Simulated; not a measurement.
A set of 12 reactions (group exchange), with CCSD(T)/CBS values in kJ/mol:

```
                                                                  reaction      ΔE
                               `C=C=NB(C)C` + `C=O` → `CB(C)C=O` + `C=C=N`   115.3
                `C=C=C[SeH]` + `[NH2][GaH2]` → `[NH2][GaH][SeH]` + `C=C=C`  -153.6
                   `B[N](C)[GeH3]` + `FC(F)F` → `F[C](F)(F)[GeH3]` + `BNC`    39.9
`[F][Hf]([F])([Cl])[I]` + `c1ccccc1` → `[F][Hf]([F])([Cl])[c]1ccccc1` + HI   180.7
                 `OC[SiH2]S` + `[CH3][GaH2]` → `[CH3][GaH][SiH2]S` + CH₃OH   -29.0
                 `N=C(N)[SiH2]N` + `[InH3]` → `N=[C](N)[InH2]` + `N[SiH3]`    12.0
         `[CH3][AlH][CH2][TeH]` + `CCCS` → `CCC[TeH]` + `[CH3][AlH][CH2]S`    16.4
                          `N[SiH2]F` + `FCC(F)Br` → `N[SiH](F)Br` + `FCCF`  -156.4
                   `[GeH3][SeH]` + `C[O][SnH3]` → `C[O][SnH2][SeH]` + GeH₄   -38.6
                       `CBSCN` + `CB([SiH3])Cl` → `CBB([SiH3])Cl` + `CSCN`   167.9
                               `FCOCC(F)F` + `FCF` → `FC(F)CC(F)F` + `OCF`   -64.7
              `C[SiH2]C(=O)O` + `[OH][AlH2]` → `C[SiH2][AlH][OH]` + `O=CO`    -8.7
```

Calculated with an electronic-structure code (gas phase, PBE0-D4/def2-TZVP geometries, no zero-point term in ΔE). CBS: MP2 limit from def2 TZ/QZ plus the TZ coupled-cluster correction, frozen cores. This one scheme is used for every species. DFT in def2-TZVPP. B3LYP here is the variant with VWN-RPA as its local correlation; programs differ in this. Elements past krypton have def2 core potentials. For Br, Ga, Ge, Hf, I, In, Se, Sn, Te outer-core shells are correlated without core-valence functions, which leaves a few kJ/mol of doubt a bond. Scalar relativity is left out up to krypton. Each species was taken in one conformer, which may not be the lowest. Close contacts that the SMILES don't draw, and that count in the energies: S···Ga 2.84 Å in `[CH3][GaH][SiH2]S`; Te···Al 2.86 Å in `[CH3][AlH][CH2][TeH]`; S···Al 2.50 Å in `[CH3][AlH][CH2]S`.

(1) Give the mean, mean absolute and largest difference (level minus CCSD(T)/CBS, kJ/mol) for: PBE-D4, r2SCAN-D4, B3LYP-D4, ωB97X-V, ωB97M-V, B2PLYP, PBE, r2SCAN, PBE0, B3LYP, HF/def2-TZVPP, CCSD(T)/def2-TZVPP, MP2/def2-QZVPP, SCS-MP2/def2-QZVPP. (Estimate.)

The largest T1 diagnostic in the set is 0.016, for `O=CO` (customary mark 0.02).

CCSD(T)/CBS is a level of theory with its own doubt, and the functionals carry their triple-zeta basis error, so these figures describe this set and don't rank the functionals.

## Answers

(1) The program gave:
```tsv
level	mean	mean absolute	largest
PBE-D4	-1.3	6.8	-15.1
r2SCAN-D4	0.4	4.2	-10.7
B3LYP-D4	1.5	4.2	-7.8
ωB97X-V	1.3	5.0	9.9
ωB97M-V	1.8	4.6	9.1
B2PLYP	2.3	3.7	6.9
PBE	-1.4	6.6	-18.6
r2SCAN	0.4	4.4	-11.6
PBE0	-0.6	4.9	-12.0
B3LYP	1.2	5.2	-13.4
HF/def2-TZVPP	4.2	9.7	25.9
CCSD(T)/def2-TZVPP	1.7	3.8	8.9
MP2/def2-QZVPP	2.6	4.0	8.5
SCS-MP2/def2-QZVPP	2.9	3.7	8.1
```

Wall times of runs on species here (2 to 15 atoms): PBE-D4/def2-TZVPP single point (48 runs), 0.4 to 8.5 s each on 2 to 4 threads, plus one NVIDIA H100 GPU for 2 of the runs; wB97X-V/def2-TZVPP single point (48 runs), 0.9 to 19 s each on 2 to 4 threads, plus one NVIDIA H100 GPU for 2 of the runs; PBE0-D4/def2-TZVP relaxation (48 runs), 2 s to 4.2 min each on 2 to 4 threads, plus one NVIDIA H100 GPU for 3 of the runs; PBE0-D4/def2-TZVP vibrational analysis (37 runs), 3.6 s to 7.9 min each on 2 to 4 threads, plus one NVIDIA H100 GPU for 2 of the runs. They ran on various AMD EPYC, Arm Neoverse and Intel Xeon processors (where recorded). Some hosts and some GPUs were shared with other jobs. The program was a development build.
